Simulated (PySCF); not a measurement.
## Assigning NMR signals

Geometry:
```
atom   x (Å)   y (Å)   z (Å)
  C1  -2.367  -0.444  -0.358
  C2  -1.101  -0.140  -0.096
 Si3   0.211  -1.472   0.204
  C4   1.887  -0.639   0.154
  C5   2.100   0.667   0.031
  O6   1.176   1.630  -0.086
 Si7  -0.457   1.628   0.004
  H8  -3.122   0.310  -0.528
  H9  -2.712  -1.466  -0.417
 H10   0.129  -2.500  -0.845
 H11   0.001  -2.088   1.524
 H12   2.768  -1.259   0.230
 H13   3.103   1.087   0.006
 H14  -0.790   2.240   1.293
 H15  -0.831   2.454  -1.140
```

Method: GFN2-xTB geometry, shielding tensors at PBE0/pcSseg-1 (GIAO), in PySCF (no relativistic terms, one averaged value for each set of equivalent atoms, one computed conformer, no solvent model).

Referencing at the same level of theory: TMS for 13C, 1H.

**Question.** Assign these signals to the numbered atoms. 13C{1H} NMR (computed): δ 163.9 (CH), 155.1 (CH2), 145.1 (C), 93.3 (CH).

**Answer.** 
```tsv
δ (ppm)	atoms	environment	reason
163.9	C5	alkene carbon bearing oxygen	an sp2 carbon further deshielded by the attached heteroatom
155.1	C1	terminal =CH2 carbon	as expected for a trigonal carbon in a double bond
145.1	C2	fully substituted alkene carbon	an sp2 carbon of a C=C bond
93.3	C4	β carbon of an enol-ether or enamine type C=C	the O or N lone pair pushes π density onto this β carbon and shields it
```

**Question.** Assign these signals to the numbered atoms. 1H NMR (300 MHz, computed): δ 7.21 (d, 1H), 7.00 (m, 1H), 6.90 (m, 1H), 5.32 (s, 2H), 4.81 (m, 2H), 4.48 (m, 1H).

**Answer.** 
7.21 → H13, hydrogen on an alkene carbon bearing oxygen: attached to an sp2 carbon and in the plane of the double bond
7.00 → H9, hydrogen on a terminal =CH2 carbon: a vinylic proton, deshielded by the sp2 carbon and the C=C anisotropy
6.90 → H8, hydrogen on a terminal =CH2 carbon
5.32 → H14/H15, hydrogen on a silicon bonded to C, O, in a 6-membered ring
4.81 → H10/H11, hydrogen on a silicon bonded to 2 C, in a 6-membered ring
4.48 → H12, hydrogen on a β carbon of an enol-ether or enamine type C=C: lone-pair donation from O or N shields it, upfield of ordinary alkene protons

H9 and H8 lie closer than the usual error of such a calculation, so a measured spectrum could show them in the other order.

Shifts are as computed. Against solution values, carbons near 30 ppm lie about +3 ppm off and those near 130 ppm about +5 ppm. Of 1211 compounds with measured shifts, 218 miss one by over three times the rms of a fit or turn the order of signals round; such compounds aren't used in these exercises. Multiplicities follow the n + 1 count of equivalent neighbours, as no J values were calculated; m marks all less simple cases, F and P coupling included.

The PBE0/pcSseg-1 NMR shielding run behind this (15 atoms in its input) took 15 s (wall time) on one thread of AMD EPYC 9R45, with a peak memory of 0.79 GiB. The host was shared with other jobs, which can slow a run.
